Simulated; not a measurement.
Reaction (cleavage of the B–Sn bond): `C[B](C)[SnH3]` + NH₃ → `CB(C)N` + `[SnH4]`

Gas-phase electronic energies from the program, PBE0-D4/def2-TZVP geometries. CCSD(T)/CBS adds triple-zeta CCSD(T) − MP2 to the extrapolated MP2 energy (def2 sets, frozen cores). This one scheme is used for every species. DFT in def2-TZVPP. def2 core potentials past Kr. For Sn outer-core shells are correlated without core-valence functions, which leaves a few kJ/mol of doubt a bond. Each species was taken in one conformer, which may not be the lowest.

`C[B](C)[SnH3]`:

Cartesian coordinates in Å:
```
C -1.157 0.024 -1.263
B -0.102 0.239 -0.138
C 0.404 1.660 0.242
Sn 0.712 -1.573 0.964
H -0.561 -0.189 -2.166
H -1.751 0.915 -1.491
H -1.817 -0.837 -1.137
H 0.220 2.423 -0.521
H -0.201 1.945 1.120
H 1.441 1.713 0.580
H 1.883 -1.184 2.154
H -0.528 -2.450 1.761
H 1.456 -2.688 -0.105
```

NH₃:

```xyz
4

N     0.158   -0.066   -0.224
H    -0.603    0.555   -0.471
H    -0.256   -0.887    0.201
H     0.701    0.398    0.493
```

`CB(C)N`:

```xyz
12

C     0.018    0.233   -1.475
B     0.049    0.154    0.101
C    -0.318   -1.186    0.850
N     0.406    1.284    0.842
H     0.291    1.211   -1.880
H     0.694   -0.509   -1.912
H    -0.979   -0.017   -1.854
H     0.338   -2.001    0.527
H    -0.257   -1.121    1.940
H    -1.334   -1.505    0.592
H     0.649    2.164    0.421
H     0.444    1.292    1.847
```

`[SnH4]`:

Cartesian coordinates in Å:
```
Sn 0.000 0.000 0.000
H 0.472 -0.656 1.500
H -1.592 -0.489 -0.358
H 1.053 -0.556 -1.219
H 0.068 1.701 0.077
```

```csv
level,ΔE (eV)
PBE,-1.43
MP2/def2-QZVPP,-1.39
```

(1) What does CCSD(T)/CBS give? (Best estimate.)

Largest T1 diagnostic among the species: 0.013.

Answers

(1) The program gave: -1.37 eV. The listed levels differ from it by -0.06, -0.02 eV.

In def2-TZVPP, CCSD(T) changes the Hartree–Fock value by +0.15 eV (the triples alone add +0.01 eV) and MP2 changes it by +0.17 eV. From PBE to PBE0 (25 % exact exchange), in def2-TZVPP and without D4, ΔE moves by −0.03 eV.

CCSD(T)/CBS has its own doubt, a few kJ/mol and more with outer-core shells, so smaller differences from it don't rank the levels.

Wall-clock times of runs on species here (4 to 13 atoms): PBE0-D4/def2-TZVPP single point (4 runs), 0.46 to 3.1 s each on 2 to 4 threads; PBE0-D4/def2-TZVP relaxation (4 runs), 2.4 to 46 s each on 2 to 4 threads; PBE0-D4/def2-TZVP vibrational analysis (3 runs), 7.5 s to 3.2 min each on 2 threads; CCSD(T)/def2-TZVPP single point (4 runs), 1.6 s to 3.5 min each on 2 to 4 threads. They ran on AMD EPYC 7R13 or Arm Neoverse V2 (where recorded). Some hosts were shared, so the times are rough. The program was a development build.
